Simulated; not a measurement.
Np II, 92 electrons, occupied as [Rn] 5f4 6d1 7s1. Method: scalar-relativistic Kohn-Sham, BLYP, spin-polarised, spherical densities, point nucleus; open shells are filled with parallel spins first (spin-orbit coupling, left out, can overturn this in heavy ions); computed with a radial shooting solver on a logarithmic mesh with Libxc functionals.

X-ray form factor f0, the Fourier transform of the density (f0(0) = 92):

sin(theta)/lambda (1/angstrom)  f0 (electrons)
0.05                                    90.627
0.1                                     87.142
0.15                                    82.699
0.2                                     78.065
0.25                                    73.577
0.3                                     69.384
0.4                                     62.057
0.5                                     55.976
0.6                                     50.789
0.8                                     42.335
1                                       35.884
1.25                                    29.676
1.5                                     24.733
2                                       17.905

Timing: the run behind this took 0.43 s on one thread (processor not recorded).
